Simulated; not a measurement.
Results of a calculation; reference values are marked as such.
Species: Rf. Configuration: [Rn] 5f14 6d2 7s2 (the NIST ground configuration). Code: a radial shooting solver on a logarithmic mesh with Libxc functionals. Model: scalar-relativistic Kohn-Sham, r2SCAN, spin-polarised, spherical densities, finite nucleus; open shells are filled with parallel spins first (spin-orbit coupling, left out, can overturn this in heavy ions); meta-GGA in the generalised Kohn-Sham scheme; Fermi nuclear charge, rms radius 5.95 fm (estimated from 0.836 A^(1/3) + 0.57 fm).

X-ray form factor f0, the Fourier transform of the density (f0(0) = 104):

sin(theta)/lambda (1/angstrom)  f0 (electrons)
0.05                                   102.475
0.1                                     98.725
0.15                                    94.086
0.2                                     89.240
0.25                                    84.393
0.3                                     79.646
0.4                                     70.844
0.5                                     63.335
0.6                                     57.125
0.8                                     47.681
1                                       40.886
1.25                                    34.586
1.5                                     29.600
2                                       21.763

Cost: the run behind this took 0.45 s of wall time on one thread (processor not recorded).
